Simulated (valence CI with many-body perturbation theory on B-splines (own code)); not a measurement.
## Rn XLVII: calculated level list

Calculated by configuration interaction combined with many-body perturbation theory (CI+MBPT): four valence electrons over a frozen Dirac-Fock core [Kr], a basis of 7 s, 7 p, 8 d, 6 f, 4 g, 1 h functions for each j, with the one-electron correlation potential Σ1 (screened to all orders), the two-electron term Σ2, the three-electron term Σ3, Breit, model QED; selected single and double excitations, second order for the rest, scaled by the run's own slope (own B-spline code, finite nucleus).

The last digits are not significant, and no measured levels were compared; by estimate large intervals hold to a few tenths of a per cent, small ones and those within an open d or f shell to about a per cent. Only levels of the ground parity were solved; by the run's estimate the other parity begins above the list, which can be wrong where configurations are misplaced.

Levels 1 to 31 of 31, with energies above the lowest level, (4d3/2^4) J=0. "Leading %" is the weight of the configuration and term that name the level; weights of strongly mixed levels are sums over their largest components and can fall short, so below about 35 % the name and the second component can differ from the true leading terms, or belong to a minority configuration. In the jj column 3d3/2^4 stands for four electrons in 3d with j = 3/2. Lifetimes count E1, E2, E3, M1 and M2 decay at the calculated energies, and are blank where another channel may lead or the interval is too uncertain; long ones can be off by a factor of two.

| No. | Configuration | Term | J | E (cm⁻¹) | Leading % | Leading jj | Lifetime |
| --- | --- | --- | --- | --- | --- | --- | --- |
| 1 | 4d⁴ | ³P | 0 | 0 | 60 | 4d3/2^4 (99 %) |  |
| 2 | 4d⁴ | ⁵D | 1 | 292670 | 56 | 4d3/2^3 4d5/2 (99 %) | 1.65 μs |
| 3 | 4d⁴ | ³F | 4 | 342550 | 28 | 4d3/2^3 4d5/2 (99 %) |  |
| 4 | 4d⁴ | ⁵D | 2 | 352600 | 30 | 4d3/2^3 4d5/2 (96 %) | 296 μs |
| 5 | 4d⁴ | ³F | 3 | 364760 | 31 | 4d3/2^3 4d5/2 (97 %) | 9.76 ms |
| 6 | 4d⁴ | ⁵D | 0 | 620060 | 67 | 4d3/2^2 4d5/2^2 (99 %) | 701 ns |
| 7 | 4d⁴ | ⁵D | 2 | 620470 | 56 | 4d3/2^2 4d5/2^2 (97 %) | 965 ns |
| 8 | 4d⁴ | ³H | 4 | 634060 | 40 | 4d3/2^2 4d5/2^2 (99 %) | 1.63 μs |
| 9 | 4d⁴ | ⁵D | 3 | 638870 | 49 | 4d3/2^2 4d5/2^2 (96 %) | 1.65 μs |
| 10 | 4d⁴ | ³H | 5 | 656680 | 66 | 4d3/2^2 4d5/2^2 (100 %) | 3.31 μs |
| 11 | 4d⁴ | ¹I | 6 | 670990 | 55 | 4d3/2^2 4d5/2^2 (100 %) | 7.61 ms |
| 12 | 4d⁴ | ³D | 1 | 673310 | 44 | 4d3/2^2 4d5/2^2 (98 %) | 1.72 μs |
| 13 | 4d⁴ | ³F | 3 | 685380 | 45 | 4d3/2^2 4d5/2^2 (98 %) | 2.51 μs |
| 14 | 4d⁴ | ³G | 4 | 690380 | 52 | 4d3/2^2 4d5/2^2 (99 %) |  |
| 15 | 4d⁴ | ³F | 2 | 695350 | 34 | 4d3/2^2 4d5/2^2 (98 %) | 5.37 μs |
| 16 | 4d⁴ | ³F | 2 | 743780 | 52 | 4d3/2^2 4d5/2^2 (98 %) | 1.40 μs |
| 17 | 4d⁴ | ³F | 4 | 762340 | 65 | 4d3/2^2 4d5/2^2 (98 %) | 5.15 μs |
| 18 | 4d⁴ | ¹D | 2 | 810310 | 47 | 4d3/2^2 4d5/2^2 (96 %) | 23.4 μs |
| 19 | 4d⁴ | ¹S | 0 | 873820 | 50 | 4d3/2^2 4d5/2^2 (92 %) | 4.54 μs |
| 20 | 4d⁴ | ⁵D | 4 | 962230 | 41 | 4d3/2 4d5/2^3 (98 %) | 786 ns |
| 21 | 4d⁴ | ³F | 3 | 965990 | 41 | 4d3/2 4d5/2^3 (98 %) | 705 ns |
| 22 | 4d⁴ | ³D | 1 | 985260 | 46 | 4d3/2 4d5/2^3 (98 %) | 572 ns |
| 23 | 4d⁴ | ³G | 5 | 993120 | 66 | 4d3/2 4d5/2^3 (100 %) | 1.41 μs |
| 24 | 4d⁴ | ³H | 6 | 997410 | 55 | 4d3/2 4d5/2^3 (100 %) | 1.69 μs |
| 25 | 4d⁴ | ³F | 2 | 1022200 | 45 | 4d3/2 4d5/2^3 (97 %) | 900 ns |
| 26 | 4d⁴ | ³D | 3 | 1030300 | 36 | 4d3/2 4d5/2^3 (99 %) | 1.20 μs |
| 27 | 4d⁴ | ¹S | 0 | 1057000 | 71 | 4d3/2 4d5/2^3 (90 %) | 1.54 μs |
| 28 | 4d⁴ | ³P | 1 | 1084300 | 87 | 4d3/2 4d5/2^3 (99 %) | 1.00 μs |
| 29 | 4d⁴ | ³F | 3 | 1085900 | 63 | 4d3/2 4d5/2^3 (100 %) | 1.41 μs |
| 30 | 4d⁴ | ¹G | 4 | 1090300 | 63 | 4d3/2 4d5/2^3 (98 %) | 1.28 μs |
| 31 | 4d⁴ | ¹D | 2 | 1101800 | 57 | 4d3/2 4d5/2^3 (94 %) | 1.40 μs |

The ionisation energy to 4d³ ⁴F3/2 of the next ion comes out as 2469.2 eV (NIST: 2467 ± 4 eV (theoretical)). All 31 levels together are meant to be complete up to 1145900 cm⁻¹.

Timing: the calculation behind this needed 35 s of wall time on one thread of Intel Xeon 6975P-C (Granite Rapids). The host was shared with other jobs, which can slow a run.
